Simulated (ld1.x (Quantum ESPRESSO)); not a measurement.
What one change does to a pseudopotential (neptunium, RRKJ)

Np, norm-conserving RRKJ (Kleinman–Bylander form), made with ld1.x (Quantum ESPRESSO) 7.5 (LDA (PZ), scalar-relativistic). Core [Rn], reference 5f4 6d1 7s2 7p0. Waves: 7p (bound, empty): rc 4.00 bohr; 6d (bound): rc 4.20 bohr; 5f (bound): rc 1.30 bohr; 7s (bound): rc 3.05 bohr. Local part: the s channel. Core correction: none.

All-electron outer shells of the reference configuration (LDA (PZ), scalar-relativistic, ld1.x):

```csv
shell,level (eV),outermost node (bohr),outermost maximum (bohr)
6s,-50.18,0.76,1.31
6p,-24.13,0.87,1.58
7s,-4.48,1.71,3.38
5f,-4.41,0.43,1.02
6d,-2.42,1.05,2.38
7p,-1.21,2.17,4.92
```

Change: wave 6d (bound): rc 4.20 bohr becomes 6d (bound): rc 4.54 bohr.

Cutoffs: the cutoffs (Ry, on a coarse ladder) from which the occupation-weighted sum of valence levels, in a spherical-Bessel basis at the reference potential, stays within 10 and 1 mRy of its value at 400 Ry; they do not see the model core or the augmentation charge, which bear on the density cutoff. Errors are all-electron minus pseudo energies relative to the spin-unpolarised reference configuration.

**Question.** How do hardness, ghosts and transferability respond?

**Answer.** The potential gets neither clearly harder nor softer (100 Ry and 110 Ry → 100 Ry and 110 Ry); the f channel sets the loose cutoff, while the largest relative change is in d, which becomes softer; of the 9 tests that both files solve, the error grows in 2 and shrinks in 4 by more than 15 % and 0.3 meV (median size 69.4 → 51.4 meV); neither file shows a bound ghost.

| quantity | base | changed |
| --- | --- | --- |
| cutoff, loose | 100 Ry | 100 Ry |
| cutoff, tight | 110 Ry | 110 Ry |
| loose cutoff by channel (10 mRy a level) | d 8 Ry, f 90 Ry, s 6 Ry | d 6 Ry, f 90 Ry, s 6 Ry |
| bound ghosts | none | none |
| error for 5f4 6d1 7s1 7p0, meV [ΔE 7.05 eV] | +7.0 | +4.3 |
| error for 5f4 6d1 7s0 7p0, meV [ΔE 19.60 eV] | +69 | +51 |
| error for 5f4 6d0 7s0 7p0, meV [ΔE 38.18 eV] | +458 | +526 |
| error for 5f4 6d0 7s2 7p1, meV [ΔE 1.64 eV] | +29 | +50 |
| error for 5f3 6d0 7s0 7p0, meV [ΔE 72.63 eV] | -527 | -349 |
| error for 5f4 6d1 7s0 7p1, meV [ΔE 11.29 eV] | +24 | +16 |
| error for 5f4 6d1 7s1 7p1, meV [ΔE 3.38 eV] | -0.1 | -1.3 |
| error for 5f4 6d1 7s2 7p0 (spin-polarised), meV [ΔE -2.26 eV] | +5775 | +5743 |
| error for 5f4 6d1 7s1 7p0 (spin-polarised), meV [ΔE 4.20 eV] | +6248 | +6216 |

Cost: of two timed runs behind this, the shorter needed 2.7 s of wall time and the longer 3.8 s, on one thread (processor not recorded).
